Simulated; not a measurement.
Input (r2SCAN/def2-TZVPD):

Input:
```yaml
crystal:
  periodic: [false, false, false]
  atoms:
    - {symbol: Si, position_ang: [-0.00000000, -0.00000000, -1.18991524]}
    - {symbol: C, position_ang: [0.00000000, 0.00000000, 0.65490404]}
    - {symbol: N, position_ang: [0.00000000, 0.00000000, 1.81848417]}
basis:
  gaussian:
    orbitals: def2-TZVPD
hamiltonian:
  xc: {name: r2SCAN}
magnetization: {spin_polarized: true, initial_magnetization: 1}
output: {forces: true}
```

End of the output:

```
integrals: 0.03 GiB planned
628 factors; their error is unknown
mean field: 0.39 GiB planned
mean field evaluation 1: about -10390.2707 eV, gradient 4.3e1 eV
mean field evaluation 2: about -10238.4793 eV, gradient 1.3e2 eV
mean field evaluation 4: about -10396.4496 eV, gradient 3.1e1 eV
mean field evaluation 8: about -10400.5304 eV, gradient 6.5e-2 eV
mean field evaluation 16: about -10400.5296 eV, gradient 7.7e-4 eV
mean field evaluation 32: about -10400.3079 eV, gradient 1.5e0 eV
mean field -10400.52964567 eV, -382.2124147463 hartree, gradient 3.0e-5 eV, S^2 0.764637; 2 other end points of the search recorded, 0 dependent functions left out
the calculation of the forces begins
reference -10400.52965796 eV, -382.2124151978 hartree; 14, 13 occupied and 103, 104 virtual orbitals, 628 factors
Total energy: -10400.52965796 eV, -382.2124151978 hartree
Atom 0 at    -0.000000    -0.000000    -1.189915 Å, force    -0.000000     0.000000     0.175716 eV/Å
Atom 1 at     0.000000     0.000000     0.654904 Å, force     0.000000    -0.000000    -0.704400 eV/Å
Atom 2 at     0.000000     0.000000     1.818484 Å, force    -0.000000     0.000000     0.528684 eV/Å
Dipole moment:    -0.000000    -0.000000    -0.616327 e Å
```
